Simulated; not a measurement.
Values are calculated unless marked as measured or tabulated.
The iridium ion Ir5+, configuration [Kr] 4d10 4f14 5s1 5p6 5d5 (not the ground configuration).

Level of theory: scalar-relativistic Kohn-Sham, r2SCAN, spin-polarised, spherical densities, finite nucleus; open shells are filled with parallel spins first (spin-orbit coupling, left out, can overturn this in heavy ions); meta-GGA in the generalised Kohn-Sham scheme; Fermi nuclear charge, rms radius 5.4032 fm (a radial shooting solver on a logarithmic mesh with Libxc functionals).

Energy parts (eV):
total: -484824.39
kinetic: 538813.13
electron-nucleus: -1198024.14
Hartree: 183762.83
exchange-correlation: -9376.20

Orbitals (lengths in bohr, moments of r in powers of bohr; <r^-3> diverges for s and p1/2):
orbital,occ.,eigenvalue (eV),<r^-3>,<r^2>
1s up,1,-76268.72,-,0.0004197
1s down,1,-76268.55,-,0.0004197
2s up,1,-13427.01,-,0.006417
2s down,1,-13426.25,-,0.006417
2p up,3,-11672.71,23050,0.005365
2p down,3,-11672.08,23050,0.005365
3s up,1,-3203.640,-,0.04141
3s down,1,-3203.457,-,0.04140
3p up,3,-2688.350,5235,0.04239
3p down,3,-2688.102,5235,0.04238
3d up,5,-2119.809,657.2,0.03518
3d down,5,-2119.284,657.1,0.03518
4s up,1,-743.9285,-,0.2021
4s down,1,-743.0872,-,0.2021
4p up,3,-574.1323,1237,0.2303
4p down,3,-573.3533,1236,0.2301
4d up,5,-364.4765,135.1,0.2645
4d down,5,-363.5163,135.2,0.2634
4f up,7,-131.7854,25.02,0.3473
4f down,7,-130.3488,25.31,0.3385
5s up,1,-168.4232,-,1.052
5s down,0,-162.2213,-,1.037
5p up,3,-123.3515,208.7,1.359
5p down,3,-116.5822,214.0,1.344
5d up,5,-69.3033,16.06,2.199
5d down,0,-62.3504,16.05,2.241

The highest occupied level is 5d up at -69.303 eV. The configuration is held as typed, so some empty levels lie below it. The spin density at the nucleus is 1246 e/bohr^3 (1s 6, 2s -4, 3s 4, 4s 12, 5s 1228).

Timing: the run behind this needed 0.31 s of wall time on one thread (processor not recorded).
